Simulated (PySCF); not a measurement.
## Broadened absorption spectrum of C6H10O

C₆H₁₀O.
SMILES with atom numbers: `[CH3:1]/[CH:2]=[CH:3]/[CH:4]=[CH:5]\[CH2:6][OH:7]` (hydrogens: H8, H9, H10 on C1; H11 on C2; H12 on C3; H13 on C4; H14 on C5; H15, H16 on C6; H17 on O7)

The calculation used TDDFT B3LYP/def2-SVPD, vertical, gas phase, core orbitals frozen in the response in PySCF. One conformer (not necessarily the lowest) at the GFN2-xTB geometry, without solvent, vibrations or thermal averaging. Torsions of this conformer, `[CH3:1]/[CH:2]=[CH:3]/[CH:4]=[CH:5]\[CH2:6][OH:7]`: C2–C3–C4–C5 -179°, C4–C5–C6–O7 174°, H–O7–C6–C5 -56°.

Each state is given a Gaussian of 0.3 eV full width at half maximum, with ε(max) = 2.175×10⁸ f / Δν̃ (Δν̃ the width in cm⁻¹). The cross-section is σ = 3.8235×10⁻²¹ ε cm², given in Mb (10⁻¹⁸ cm²). The width is an assumption, not a result. The curve ends short of the highest state used, and states not computed would add to its high-energy end.

(λ (nm), σ (Mb)): (193.2, 1.18), (194.4, 1.08), (195.5, 1.37), (196.7, 2.16), (197.8, 3.39), (199.0, 5.39), (200.1, 7.96), (201.3, 11.66), (202.4, 15.84), (203.6, 21.07), (204.7, 26.04), (205.9, 30.98), (207.0, 34.39), (208.2, 36.25), (209.3, 35.94), (210.5, 33.47), (211.7, 29.25), (212.8, 24.48), (214.0, 19.05), (215.1, 14.45), (216.3, 10.33), (217.4, 7.67), (218.6, 6.23), (219.7, 6.51), (220.9, 8.96), (222.0, 13.72), (223.2, 22.37), (224.3, 34.13), (225.5, 51.64), (226.6, 72.02), (227.8, 98.27), (228.9, 124.68), (230.1, 153.79), (231.2, 178.30), (232.4, 199.89), (233.6, 213.66), (234.7, 218.06), (235.9, 213.57), (237.0, 201.65), (238.2, 181.87), (239.3, 159.58), (240.5, 133.16), (241.6, 109.03), (242.8, 84.55), (243.9, 64.86), (245.1, 46.94), (246.2, 33.86), (247.4, 22.96), (248.5, 15.63), (249.7, 9.97), (250.8, 6.42), (252.0, 3.87), (253.1, 2.37), (254.3, 1.35), (255.4, 0.79), (256.6, 0.43)

(1) Where are the band maxima, and which computed states make them?

(2) On this curve, what absorbance would a 10⁻³ mol/L sample give at 254 nm over a 1 cm path?

Results:

(1) 235 nm (5.28 eV), ε about 57000, made up of S1 (100%); 209 nm (5.94 eV), ε about 9500, made up of S3 (93%) (ε in L mol⁻¹ cm⁻¹; maxima over ε = 5, shares over 10%). At its high-energy end, 6.42 eV, the curve is still rising (ε about 310, from S4, S6 and S7). The states used: S1 5.28 eV (f 0.634); S2 5.85 eV (f 0.0024); S3 5.94 eV (f 0.099); S4 6.11 eV (f 0.012); S5 6.16 eV (f 0.0004); S6 6.65 eV (f 0.010); S7 6.78 eV (f 0.028); S8 7.02 eV (f 0.0059).

(2) 254 nm is 4.881 eV, where ε is about 410 L mol⁻¹ cm⁻¹, so A = ε c l ≈ 0.41 (Beer–Lambert, with the gas-phase spectrum and the assumed width).

The TDDFT B3LYP/def2-SVPD run behind this (17 atoms in its input) needed 29 s of wall time on one thread of Arm Neoverse V2, with a peak memory of 0.87 GiB. The host was shared with other jobs, which can slow a run.
